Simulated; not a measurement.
Task: Coherent X-ray form factor from a spherical all-electron density. All-electron calculation, Dirac Kohn-Sham, PBEsol, spin-unpolarised, spherical densities, point nucleus. Program: a radial shooting solver on a logarithmic mesh with Libxc functionals.

| sin(theta)/lambda (1/angstrom) | f0 (electrons) |
|---|---|
| 0.05 | 90.232 |
| 0.1 | 86.181 |
| 0.15 | 81.579 |
| 0.2 | 77.047 |
| 0.25 | 72.700 |
| 0.3 | 68.615 |
| 0.4 | 61.420 |
| 0.5 | 55.408 |
| 0.6 | 50.261 |
| 0.8 | 41.864 |
| 1 | 35.446 |
| 1.25 | 29.257 |
| 1.5 | 24.359 |
| 2 | 17.735 |

The species is in the configuration that NIST lists as its ground one. Which atom or ion scatters so?

Result: Neutral uranium, [Rn] 5f3 6d1 7s2. Extrapolating in s^2 from the first two rows gives f0(0) = 91.6, near the electron count 92; among species with that count, the fall with angle is slower the higher Z, and the table is that of Z = 92; from so few rows the species is fixed only to a neighbour or two.

Timing: the calculation behind this took 0.3 s of wall time on one thread (processor not recorded).
